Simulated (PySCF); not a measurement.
Positional isomers: propene amino. Gas-phase values, no solvent. One relaxed conformer stands for each flexible species; it need not be the lowest. Strings in code marks are SMILES.

The HOMO–LUMO gap from two functionals at the same geometries (r2SCAN-D4/def2-TZVP), both in PySCF: PBE-D3(BJ)/def2-TZVP and r2SCAN-D4/def2-TZVP. 

```json
[
 {"species": "`C=C(C)N`", "PBE-D3(BJ)/def2-TZVP (eV)": "4.73", "r2SCAN-D4/def2-TZVP (eV)": "5.27"},
 {"species": "`C=CCN`", "PBE-D3(BJ)/def2-TZVP (eV)": "4.89", "r2SCAN-D4/def2-TZVP (eV)": "5.46"},
 {"species": "`C/C=C/N`", "PBE-D3(BJ)/def2-TZVP (eV)": "4.75", "r2SCAN-D4/def2-TZVP (eV)": "5.21"},
 {"species": "`C/C=C\\N`", "PBE-D3(BJ)/def2-TZVP (eV)": "4.78", "r2SCAN-D4/def2-TZVP (eV)": "5.25"}
]
```

Over these rows, drawn at random from the members with no instability flagged (it was tested for open shells, ions and some series alone), PBE minus r2SCAN-D4: mean -0.51 eV, from -0.56 eV to -0.46 eV.
